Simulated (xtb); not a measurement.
C3F5, charge +1, singlet, geometry from GFN2-xTB (a state made from the parent by changing its charge); GFN0-xTB (xtb 6.7.1).

xtb was given this input:
```
$ xtb coord --gfn 0 --chrg 1 --json

# file coord
$coord
      4.2987366673      -1.1202267743       0.7989708009  f
      2.3192036329      -0.3649612947      -0.3212468271  c
      2.6601159139       0.2962527614      -2.6147765465  f
     -0.0421921042      -0.2713478907       0.8793634352  c
     -0.1562447481      -1.0048487899       3.2564370205  f
     -2.2912329840       0.5448474236      -0.2617143693  c
     -2.4123431314       1.2972354929      -2.5492782044  f
     -4.3807837190       0.5925618177       0.9110454496  f
$end
```

What the program printed (banner, timings and long lists left out):

```
   ID    Z sym.   atoms
    1    9 f      1, 3, 5, 7, 8
    2    6 c      2, 4, 6

           -------------------------------------------------
          |                Calculation Setup                |
           -------------------------------------------------

           -------------------------------------------------
          |                 G F N 0 - x T B                 |
           -------------------------------------------------

          ...................................................
          :                      SETUP                      :
          :.................................................:
          :  # basis functions                  32          :
          :  # atomic orbitals                  32          :
          :  # shells                           16          :
          :  # electrons                        46          :
          :  electronic temp.          300.0000000     K    :
          :  accuracy                    1.0000000          :
          :  -> integral cutoff          0.2500000E+02      :
          :  -> integral neglect         0.1000000E-07      :
          ...................................................

         :::::::::::::::::::::::::::::::::::::::::::::::::::::
         ::                     SUMMARY                     ::
         :::::::::::::::::::::::::::::::::::::::::::::::::::::
         :: total energy             -23.802530399471 Eh    ::
         :: gradient norm              0.082154827057 Eh/a0 ::
         :: HOMO-LUMO gap              2.434953272715 eV    ::
         ::.................................................::
         :: H0 energy                -25.330899528808 Eh    ::
         :: repulsion energy           0.181389872100 Eh    ::
         :: electrostat energy         1.407612405837 Eh    ::
         :: -> Gsolv                   0.000000000000 Eh    ::
         ::    -> Gsasa                0.000000000000 Eh    ::
         ::    -> Gshift               0.000000000000 Eh    ::
         :: dispersion energy         -0.001916869389 Eh    ::
         :: short-range corr.         -0.058716279211 Eh    ::
         :: add. restraining           0.000000000000 Eh    ::
         :: total charge               1.000000000000 e     ::
         :::::::::::::::::::::::::::::::::::::::::::::::::::::

           -------------------------------------------------
          |                Property Printout                |
           -------------------------------------------------

    * Orbital Energies and Occupations

         #    Occupation            Energy/Eh            Energy/eV
      -------------------------------------------------------------
         1        2.0000           -0.8379960             -22.8030
       ...           ...                  ...                  ...
        11        2.0000           -0.4867246             -13.2444
        12        2.0000           -0.4864145             -13.2360
        13        2.0000           -0.4763619             -12.9625
        14        2.0000           -0.4729385             -12.8693
        15        2.0000           -0.4583788             -12.4731
        16        2.0000           -0.4475738             -12.1791
        17        2.0000           -0.4413210             -12.0090
        18        2.0000           -0.4412471             -12.0069
        19        2.0000           -0.4392881             -11.9536
        20        2.0000           -0.4365197             -11.8783
        21        2.0000           -0.4358744             -11.8607
        22        2.0000           -0.4204510             -11.4411
        23        2.0000           -0.3899895             -10.6122 (HOMO)
        24                         -0.3005067              -8.1772 (LUMO)
        25                         -0.1786931              -4.8625
        26                         -0.0125475              -0.3414
        27                          0.0389684               1.0604
        28                          0.0990722               2.6959
        29                          0.2309663               6.2849
        30                          0.2701703               7.3517
        31                          0.4492138              12.2237
        32                          0.4649341              12.6515
      -------------------------------------------------------------
                  HL-Gap            0.0894829 Eh            2.4350 eV
             Fermi-level            0.0000000 Eh            0.0000 eV

     #   Z          covCN         q      C6AA      α(0)
     1   9 f        0.790    -0.125    10.541     3.740
     2   6 c        2.557     0.770    16.262     6.571
     3   9 f        0.790    -0.147    10.752     3.777
     4   6 c        2.752     0.084    27.567     8.570
     5   9 f        0.790    -0.080    10.120     3.664
     6   6 c        2.557     0.770    16.262     6.571
     7   9 f        0.790    -0.147    10.752     3.777
     8   9 f        0.790    -0.125    10.541     3.740

 Mol. C6AA /au·bohr⁶  :        854.357328
 Mol. C8AA /au·bohr⁸  :      18836.684200
 Mol. α(0) /au        :         40.410200

Wiberg/Mayer (AO) data.
largest (>0.10) Wiberg bond orders for each atom

 ---------------------------------------------------------------------------
     #   Z sym  total        # sym  WBO       # sym  WBO       # sym  WBO
 ---------------------------------------------------------------------------
     1   9 f    1.355 --     2 c    1.142
     2   6 c    3.777 --     4 c    1.334     1 f    1.142     3 f    1.131
     3   9 f    1.338 --     2 c    1.131
     4   6 c    3.835 --     6 c    1.334     2 c    1.334     5 f    0.937
     5   9 f    1.052 --     4 c    0.937
     6   6 c    3.777 --     4 c    1.334     8 f    1.142     7 f    1.131
     7   9 f    1.338 --     6 c    1.131
     8   9 f    1.355 --     6 c    1.142
 ---------------------------------------------------------------------------

Topologies differ in total number of bonds
Writing topology from bond orders to xtbtopo.mol

 dipole moment from electron density (au)
     X       Y       Z
   0.0361   0.2325  -0.7533  total (Debye):    2.006

           -------------------------------------------------
          | TOTAL ENERGY              -23.802530399471 Eh   |
          | GRADIENT NORM               0.082154827057 Eh/α |
          | HOMO-LUMO GAP               2.434953272715 eV   |
           -------------------------------------------------

normal termination of xtb
```
